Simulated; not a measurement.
Exchange energies: the exact (Fock) value of the Kohn-Sham orbitals and density-functional approximations, in hartree. Species: Tm39+ [Ar] 3d10 4s2; Ir4+ [Xe] 4f14 5d5. Method: non-relativistic Kohn-Sham, PBE, spin-polarised, spherical densities, point nucleus; computed with a radial shooting solver on a logarithmic mesh with Libxc functionals. Every spin shell is full or empty, so the densities are truly spherical. Functionals are evaluated on that one density, not self-consistently.

functional     Tm39+      Ir4+
exact       -206.765  -322.669
LDA          -196.03   -310.28
B88          -206.68   -323.02
PBEsol       -201.76   -316.91
revPBE       -206.11   -321.99
PW91         -206.56   -322.95
PW86         -206.26   -321.60
OPTX         -209.25   -328.81
SOGGA        -201.72   -316.88
B86b         -206.62   -322.82
G96          -207.36   -324.30
revTPSS      -204.65   -319.89
Tao-Mo       -204.88   -320.11
TASK         -202.10   -316.84

Timing: of two timed runs behind this, the shorter needed 0.16 s of wall time and the longer 0.31 s, on one thread (processor not recorded).
